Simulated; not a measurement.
Values are calculated unless marked as measured or tabulated.
The astatine anion At-, 86 electrons, occupied as [Rn].

Level of theory: scalar-relativistic Kohn-Sham, r2SCAN, spin-polarised, spherical densities, finite nucleus; meta-GGA in the generalised Kohn-Sham scheme; Fermi nuclear charge, rms radius 5.5391 fm; Watson sphere of charge +1 and radius 3.79 bohr (a radial shooting solver on a logarithmic mesh with Libxc functionals).

Energy parts (hartree; the electron-nucleus part includes the sphere):
part                       energy
total                 -22885.4347
kinetic                26103.0053
electron-nucleus      -57322.2423
Hartree                 8745.7769
exchange-correlation    -411.9746

Orbitals (lengths in bohr, moments of r in powers of bohr; r(max) is where P^2 peaks):
orbital  occ.  eigenvalue (hartree)    r(max)   <1/r>
1s          2             -3526.846  0.009301   107.2
2s          2             -640.5363   0.05431   25.23
2p          6             -544.8324   0.04555   21.86
3s          2             -156.7122    0.1532   9.353
3p          6             -129.4492    0.1540   8.381
3d         10             -102.8153    0.1258   7.832
4s          2             -37.14641    0.3434   4.038
4p          6             -28.18173    0.3633   3.615
4d         10             -18.13631    0.3683   3.256
4f         14              -7.16714    0.3284   2.881
5s          2              -6.91836    0.7373   1.733
5p          6              -4.33759    0.8198   1.494
5d         10              -1.43681    0.9636   1.170
6s          2              -0.69317     1.731  0.6470
6p          6              -0.23701     2.223  0.4648

The highest occupied level is 6p at -6.449 eV. Summed over all electrons, <r^2> = 89.10 bohr^2, which gives a Langevin (diamagnetic) susceptibility term of -70.6 x 10^-6 cm^3/mol. The electron density at the nucleus is 3.805e+06 e/bohr^3 (large components only).

The run behind this took 0.25 s (wall time) on one thread (processor not recorded).
